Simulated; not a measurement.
Polarisabilities and homonuclear dispersion coefficients (atomic units). Calculated with a radial shooting solver on a logarithmic mesh with Libxc functionals: non-relativistic Kohn-Sham, LB94 model potential, spin-polarised, spherical densities, point nucleus; open shells are filled with parallel spins first (spin-orbit coupling, left out, can overturn this in heavy ions). Response by self-consistent Sternheimer equations with the Hartree and adiabatic LDA kernel. For heavy and open-shell atoms this level of theory can miss by tens of per cent. "Uncoupled" leaves out the induced potential. Quadrupole and octupole values are given only where no p, d or f shell is open. The Sternheimer factor gamma scales a distant field gradient at the nucleus by 1 - gamma.

[
 {"species": "Mn+", "configuration": "[Ar] 3d5 4s1", "alpha1 (bohr^3)": "23.27", "alpha1, uncoupled": "32.50", "alpha2 (bohr^5)": "-", "alpha3 (bohr^7)": "-", "C6": "110.4", "C8": "-", "Sternheimer gamma": "-", "recommended alpha1": "-"},
 {"species": "Zr", "configuration": "[Kr] 4d2 5s2", "alpha1 (bohr^3)": "99.74", "alpha1, uncoupled": "196.5", "alpha2 (bohr^5)": "-", "alpha3 (bohr^7)": "-", "C6": "1264", "C8": "-", "Sternheimer gamma": "-", "recommended alpha1": "112 +/- 13"},
 {"species": "Fe", "configuration": "[Ar] 3d6 4s2", "alpha1 (bohr^3)": "47.80", "alpha1, uncoupled": "85.64", "alpha2 (bohr^5)": "-", "alpha3 (bohr^7)": "-", "C6": "380.0", "C8": "-", "Sternheimer gamma": "-", "recommended alpha1": "62 +/- 4"},
 {"species": "B", "configuration": "[He] 2s2 2p1", "alpha1 (bohr^3)": "21.12", "alpha1, uncoupled": "33.18", "alpha2 (bohr^5)": "-", "alpha3 (bohr^7)": "-", "C6": "98.78", "C8": "-", "Sternheimer gamma": "-", "recommended alpha1": "20.5 +/- 0.1"},
 {"species": "Cd", "configuration": "[Kr] 4d10 5s2", "alpha1 (bohr^3)": "39.77", "alpha1, uncoupled": "76.75", "alpha2 (bohr^5)": "317.3", "alpha3 (bohr^7)": "4592", "C6": "329.2", "C8": "14750", "Sternheimer gamma": "-20.6", "recommended alpha1": "46 +/- 2"},
 {"species": "Ni3+", "configuration": "[Ar] 3d7", "alpha1 (bohr^3)": "1.625", "alpha1, uncoupled": "2.006", "alpha2 (bohr^5)": "-", "alpha3 (bohr^7)": "-", "C6": "3.858", "C8": "-", "Sternheimer gamma": "-", "recommended alpha1": "-"},
 {"species": "Cr3+", "configuration": "[Ar] 3d3", "alpha1 (bohr^3)": "2.090", "alpha1, uncoupled": "2.737", "alpha2 (bohr^5)": "-", "alpha3 (bohr^7)": "-", "C6": "5.351", "C8": "-", "Sternheimer gamma": "-", "recommended alpha1": "-"},
 {"species": "Ne", "configuration": "[Ne]", "alpha1 (bohr^3)": "2.591", "alpha1, uncoupled": "2.982", "alpha2 (bohr^5)": "7.249", "alpha3 (bohr^7)": "40.84", "C6": "6.104", "C8": "85.24", "Sternheimer gamma": "-9.41", "recommended alpha1": "2.6611 +/- 3e-05"},
 {"species": "Cr", "configuration": "[Ar] 3d5 4s1", "alpha1 (bohr^3)": "52.22", "alpha1, uncoupled": "76.86", "alpha2 (bohr^5)": "-", "alpha3 (bohr^7)": "-", "C6": "377.4", "C8": "-", "Sternheimer gamma": "-", "recommended alpha1": "83 +/- 12"}
]

Recommended values: Schwerdtfeger and Nagle, table of static dipole polarisabilities (2023 update), measured or computed.

Beside tabulated values, note that relativity, absent from the non-relativistic runs, is large for the heavy elements.

Time and hardware: 9 timed runs behind this needed 0.45 to 2.2 s of wall time each (median 1.2 s), on one thread (processor not recorded).
